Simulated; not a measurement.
The same carbene extrusion along the group F, Cl, Br.

Isolated molecules relaxed with PBE0-D4/def2-TZVP; ΔE leaves out vibrations. CCSD(T)/CBS adds triple-zeta CCSD(T) − MP2 to the extrapolated MP2 energy (def2 sets, frozen cores). This one scheme is used for every species. Triplets are unrestricted, without spin–orbit coupling. For Br outer-core shells are correlated without core-valence functions, which leaves a few kJ/mol of doubt a bond. Scalar relativity is left out up to krypton. One conformer a species, not always the lowest.

```csv
reaction,HF/CBS(def2) (kcal/mol)
`CO[Si](C)(N)F` → `[CH2]` (triplet) + `CO[SiH](N)F`,79.9
`CO[Si](C)(N)Cl` → `[CH2]` (triplet) + `CO[SiH](N)Cl`,80.6
`CO[Si](C)(N)Br` → `[CH2]` (triplet) + `CO[SiH](N)Br`,80.6
```

Task: Give the CCSD(T)/CBS values in the same order. (Estimate.)

Result: The calculation gave: 116.6, 117.5, 117.6 kcal/mol.

Largest T1 diagnostic: 0.011, for `[CH2]` (triplet).

Wall-clock times of runs on species here: PBE0-D4/def2-TZVP vibrational analysis (3 runs), 1.9 s to 2.7 min each. They ran on 2 to 4 threads of AMD EPYC 7R13 or Arm Neoverse V1 (where recorded). Some shared hosts; development build.
